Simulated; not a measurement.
`CC[BH][GeH3]` + `C=CCO[SiH3]` → `C=C[CH2][GeH3]` + `CCBO[SiH3]`  (redistribution)

Program: an electronic-structure code. Geometries: PBE0-D4/def2-TZVP. ΔE: electronic, gas phase. CCSD(T)/CBS is the MP2 limit (def2-TZVPP, def2-QZVPP) plus CCSD(T) − MP2 in def2-TZVPP, frozen cores. Functionals use def2-TZVPP. B3LYP here is the variant with VWN-RPA as its local correlation; programs differ in this. For Ge outer-core shells are correlated without core-valence functions, which leaves a few kJ/mol of doubt a bond. Scalar relativity is left out up to krypton. Each species was taken in one conformer, which may not be the lowest.

CCSD(T)/CBS gives -53.5 kcal/mol.

Another level gave -53.1 kcal/mol. Which?
A. PBE-D4/def2-TZVPP
B. PBE0/def2-TZVPP
C. B3LYP/def2-TZVPP
D. MP2/def2-TZVPP

C. B3LYP -53.1, PBE-D4 -50.8, MP2/def2-TZVPP -56.3, PBE0 -52.1 kcal/mol.

Largest T1 diagnostic among the species: 0.011.

From PBE to PBE0 (25 % exact exchange), in def2-TZVPP and without D4, ΔE moves by −1.1 kcal/mol.

CCSD(T)/CBS has its own doubt, a few kJ/mol and more with outer-core shells, so smaller differences from it don't rank the levels.

Wall times of runs on species here (12 to 14 atoms): PBE-D4/def2-TZVPP single point (4 runs), 1.7 to 3.4 s each; CCSD(T)/def2-TZVPP single point (4 runs), 94 s to 5.4 min each. They ran on 4 threads of Arm Neoverse V1 or Intel Xeon Platinum 8488C (where recorded). Some hosts were shared with other jobs. The program was a development build.
